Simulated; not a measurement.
One change: `OC(F)(CF)CF` becomes `OC(F)CF`.

PBE0-D4/def2-TZVP geometries, multiplicity 1. Each molecule was computed in one conformer, which needn't be the lowest.

```
                                      property  `OC(F)(CF)CF`
          HOMO–LUMO gap (PBE0/def2-TZVPP) / eV          10.15
zero-point energy (PBE0-D4/def2-TZVP) / kJ/mol          227.6
             HOMO energy (PBE/def2-TZVPP) / eV          -7.59
           HOMO–LUMO gap (PBE/def2-TZVPP) / eV           7.38
            HOMO energy (PBE0/def2-TZVPP) / eV          -9.31
             LUMO energy (PBE/def2-TZVPP) / eV          -0.21
```

Task: Give the same properties after the change, and the shifts. (Best estimate.)

Result: The calculation gave: 
```json
{"property": "HOMO–LUMO gap (PBE0/def2-TZVPP) / eV", "`OC(F)CF`": "10.25", "shift": "0.10"}
{"property": "zero-point energy (PBE0-D4/def2-TZVP) / kJ/mol", "`OC(F)CF`": "174.4", "shift": "-53.2"}
{"property": "HOMO energy (PBE/def2-TZVPP) / eV", "`OC(F)CF`": "-7.46", "shift": "0.13"}
{"property": "HOMO–LUMO gap (PBE/def2-TZVPP) / eV", "`OC(F)CF`": "7.50", "shift": "0.12"}
{"property": "HOMO energy (PBE0/def2-TZVPP) / eV", "`OC(F)CF`": "-9.20", "shift": "0.11"}
{"property": "LUMO energy (PBE/def2-TZVPP) / eV", "`OC(F)CF`": "0.03", "shift": "0.24"}
```

With PBE0 the HOMO rises by 0.11 eV and the LUMO rises by 0.22 eV, so the gap widens by about 0.11 eV. PBE moves the HOMO by 0.13 eV and ωB97M-V by 0.08 eV. The zero-point energy changes by -53.2 kJ/mol with -9 modes.

Positive LUMOs are unbound, so they and the gaps depend on the basis.

Wall times of runs on species here (9 to 12 atoms): PBE0-D4/def2-TZVPP single point (2 runs), 2.8 to 3.2 s each; B97M-V/def2-TZVPP single point (2 runs), 9 to 9.5 s each; wB97M-V/def2-TZVPP single point (2 runs), 11 to 12 s each; PBE0-D4/def2-TZVP relaxation (2 runs), 24 to 33 s each; PBE0-D4/def2-TZVP vibrational analysis (2 runs), 1.9 to 3.3 min each. They ran on 2 to 4 threads of Arm Neoverse V2. The hosts were shared, and the program was a development build.
